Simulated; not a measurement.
Redistribution: C2H2ClF + C2H4FI → C2H2FI + C2H4ClF

Species: C2H2ClF (fluorochloroethylene) `C=C(F)Cl`, singlet; C2H4FI (1-fluoro-2-iodoethane) `FCCI`, singlet; C2H2FI `C=C(F)I`, singlet; C2H4ClF (1-chloro-2-fluoroethane) `FCCCl`, singlet. The partners trade Cl for I; both sit on C, so the bond types are kept.

Shapes, held fixed at every level: PBE0-D4/def2-TZVP. Flexible molecules stand in one conformer, not always the lowest. Programs: an electronic-structure code. The zero-point and thermal change to 298 K, harmonic and unscaled (PBE0-D4/def2-TZVP), is -0.2 kJ/mol.

```json
{"level": "HF/def2-SVP", "kind": "Hartree–Fock", "ΔH(298 K) (kJ/mol)": "+19.5", "less CCSD(T)/def2-TZVPP": "+2.3"}
{"level": "HF/def2-TZVPP", "kind": "Hartree–Fock", "ΔH(298 K) (kJ/mol)": "+16.6", "less CCSD(T)/def2-TZVPP": "-0.6"}
{"level": "r2SCAN-D4/def2-TZVPP", "kind": "meta-GGA", "ΔH(298 K) (kJ/mol)": "+17.4", "less CCSD(T)/def2-TZVPP": "+0.2"}
{"level": "B3LYP-D4/def2-TZVPP", "kind": "global hybrid", "ΔH(298 K) (kJ/mol)": "+15.0", "less CCSD(T)/def2-TZVPP": "-2.2"}
{"level": "wB97M-V/def2-TZVPP", "kind": "range-separated hybrid", "ΔH(298 K) (kJ/mol)": "+16.2", "less CCSD(T)/def2-TZVPP": "-1.0"}
{"level": "MP2/def2-SVP", "kind": "perturbation theory", "ΔH(298 K) (kJ/mol)": "+22.6", "less CCSD(T)/def2-TZVPP": "+5.4"}
{"level": "CCSD/def2-TZVPP", "kind": "coupled cluster or CI", "ΔH(298 K) (kJ/mol)": "+16.9", "less CCSD(T)/def2-TZVPP": "-0.3"}
{"level": "CCSD(T)/def2-TZVPP", "kind": "coupled cluster or CI", "ΔH(298 K) (kJ/mol)": "+17.2", "less CCSD(T)/def2-TZVPP": "0.0"}
```

The highest level, CCSD(T)/def2-TZVPP, gives ΔH(298 K) = +17.2 kJ/mol; the levels span +15.0 to +22.6. The column of differences is taken from that level and isn't an error. No measured value is set beside it here. For atoms past krypton def2 sets carry core potentials with scalar relativity. Outer-core shells of I are correlated in most correlated rows, in sets that cover them unevenly.

Wall times with 6 to 8 atoms in the input: CCSD(T)/def2-SVP single point (4 runs), 0.8 to 5.5 s each; B3LYP-D4/def2-TZVPP single point (4 runs), 1.1 to 4.5 s each; r2SCAN-D4/def2-TZVPP single point (4 runs), 1.2 to 5.5 s each; wB97M-V/def2-TZVPP single point (4 runs), 2.4 to 12 s each; CCSD(T)/def2-TZVPP single point (4 runs), 9.5 to 96 s each; PBE0-D4/def2-TZVP vibrational analysis (4 runs), 27 s to 2.1 min each. They ran on 2 to 4 threads of Intel Xeon 6975P-C (where recorded). Each time covers all that its run computed. Some hosts were shared, and the program was a development build.
